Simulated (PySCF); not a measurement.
In(Cl)2(OH)(OH2) (Cl2H3InO2), SMILES O.[OH][In]([Cl])[Cl] (of its parts, which are bonded in the computed structure), neutral, multiplicity 1.

The structure is a stationary point at B3LYP-D3(BJ)/def2-SVP. The structure was generated by enumeration; whether it is a known compound was not checked. The def2 effective core potentials stand for the cores of In; spin–orbit coupling is left out. Other conformers were not sampled.

Two levels are set side by side: PBE/def2-TZVP (PySCF) and ωB97X/def2-TZVP (PySCF). Same geometry, gas phase. Differences are taken from unrounded values.

| quantity | ωB97X |
|---|---|
| orbital gap (eV) | 11.16 |
| highest occupied level (eV) | -11.37 |
| lowest empty level (eV) | -0.21 |
| dipole moment (D) | 3.06 |
| mean polarisability (bohr³) | 67.3 |

Task: What does PBE give, and how far is it from ωB97X? (The exact figures need the calculation; the answer reports its results.)

Result: 
| quantity | PBE | PBE minus ωB97X |
|---|---|---|
| orbital gap (eV) | 4.21 | -6.94 |
| highest occupied level (eV) | -7.31 | 4.06 |
| lowest empty level (eV) | -3.10 | -2.89 |
| dipole moment (D) | 3.06 | 0.00 |
| mean polarisability (bohr³) | 73.1 | 5.8 |

PBE's occupied levels lie high since its potential decays too fast outside the molecule; exact exchange lowers them and widens the gap. Loosely held outer electrons make PBE densities more polarisable. Differences between two approximate levels are no errors against the true value.

Rough cost on one machine, each run with all the roots and properties that it gave: ωB97X against PBE within a factor of 2.
